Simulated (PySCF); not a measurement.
# How methods differ on the ionisation energy of Po⁵³⁺

Po⁵³⁺ [Ar] 3d10 4s2 4p1 [4p1/2^1, M_J = 1/2] → Po⁵⁴⁺ [Ar] 3d10 4s2, as a difference of total energies. Computed with PySCF 2.14 in an even-tempered Gaussian basis (16 s from 8.3 bohr⁻², ratio 2.8; 13 p from 11 bohr⁻², ratio 2.8; 8 d from 19 bohr⁻², ratio 2.8; 4 f from 44 bohr⁻², ratio 3), with the two-component X2C-1e Hamiltonian. Correlated levels: [Ne] frozen; the 72 highest virtual spinors dropped. "Screened" scales the spin-orbit matrix elements by Boettger's factors to mimic the two-electron term; Breit and QED terms are absent.

```csv
method,ionisation energy (eV)
GHF (spin-free),3122.9
GMP2 (spin-free),3123.8
GHF (screened spin-orbit),3260.9
GMP2 (screened spin-orbit),3261.6
```

Breit and QED terms and the two-electron picture change are absent.

The spin-free rows lack the spin-orbit shift.

For comparison: 3268 ± 5 eV (theoretical estimate listed by NIST; NIST Atomic Spectra Database, ionization energies).
